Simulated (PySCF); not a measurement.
Results of a calculation; reference values are marked as such.
# GeBH4O4(-)

GeBH4O4(-) is a small molecule, charge -1, singlet. The structure, one conformer, was relaxed in the gas phase by PBE0-D3(BJ)/def2-SVP. No frequency run checks that it is a minimum.

SMILES: O[B-]1(O)[O][GeH2][O]1

```xyz
10

O     1.412   -0.373    1.337
B     0.669    0.219    0.262
O     1.494    1.125   -0.504
O    -0.635    0.809    0.808
Ge   -1.519   -0.394   -0.124
O     0.064   -0.841   -0.742
H     2.303   -0.481    0.993
H     1.124    1.095   -1.390
H    -2.537    0.166   -1.177
H    -2.294   -1.479    0.693
```
(Å; atoms numbered from 1)

Shieldings: GIAO PBE0/aug-pcSseg-2.  Core levels by delta-SCF with SCAN, aug-pcX-2 on the ionised atom and aug-pcseg-1 elsewhere, spin-free X2C; from the vacuum level, for chosen atoms.

(1) Give the NMR and core-level values of the distinct atoms.

(2) Which of O1, O3, O4, O6 holds its core electrons tightest, and by how much against the loosest?

(3) By CAM-B3LYP/def2-SVPD (TDDFT singlets, Tamm-Dancoff triplets, ionisation by delta-SCF), where does absorption start, and what does vertical ionisation take?

## Answers

(1) 
```tsv
atoms	bonded to	σ (ppm)	δ (ppm)	core level (eV)
O1	1 B + 1 H	255.6	-	1s 532.74
B2	4 O	92.7	-	1s 192.23
O3	1 B + 1 H	235.3	-	1s 532.76
O4	1 B + 1 Ge	218.8	-	1s 531.45
Ge5	2 O + 2 H	1337.6	-	-
O6	1 B + 1 Ge	204.2	-	1s 531.37
H7	1 O	31.53	-	-
H8	1 O	31.04	-	-
H9	1 Ge	25.45	-	-
H10	1 Ge	25.38	-	-
```

Values are those of this one static structure; atoms that internal rotation interchanges would show their mean in an NMR spectrum.

(2) O3 (bonded to 1 B + 1 H), by 1.39 eV over O6 (bonded to 1 B + 1 Ge).

(3) The lowest singlet lies at 5.81 eV (f 0.014), the strongest of the first 6 at 6.26 eV (f 0.019), the lowest triplet at 5.52 eV; vertical ionisation takes 4.95 eV.

Shieldings and excitations lack spin-orbit coupling, which matters at and next to atoms heavier than Zn. Excited states of gas-phase anions may lie above the detachment limit and hang on the basis.

The 3 runs behind this took 5.6 min in all, one thread each of Arm Neoverse V2 on a shared host, launched as `OMP_NUM_THREADS=1 python cluster_run.py task.json out`.
